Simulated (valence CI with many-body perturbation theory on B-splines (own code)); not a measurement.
## Which ion has this spectrum?

A relativistic CI+MBPT calculation for an atom or ion with 6 electrons gives these levels (eV):

| J | Parity | E | g |
| --- | --- | --- | --- |
| 0 | even | 0 |  |
| 1 | even | 14487 | 1.42 |
| 2 | even | 14493 | 1.06 |
| 2 | odd | 14952 | 1.40 |
| 1 | odd | 15133 | 1.08 |
| 2 | even | 29157 | 1.24 |
| 0 | even | 29288 |  |
| 2 | odd | 29441 | 1.49 |
| 3 | odd | 29470 | 1.22 |
| 0 | odd | 29654 |  |
| 2 | odd | 29683 | 0.97 |
| 1 | odd | 29688 | 1.20 |
| 1 | odd | 29690 | 1.24 |
| 2 | even | 30186 | 1.24 |

The energies are calculated, and their last digits are not significant.

Question: Which is it?
A. Ts111+
B. Mc109+
C. Lv110+
D. Fl108+

Answer: A. Ts111+, ground level (2s^2 2p1/2^2) J=0.

Time and hardware: the run behind this took 2.1 min of wall time on one thread of Intel Xeon Platinum 8259CL (Skylake/Cascade Lake). The host was shared with other jobs.
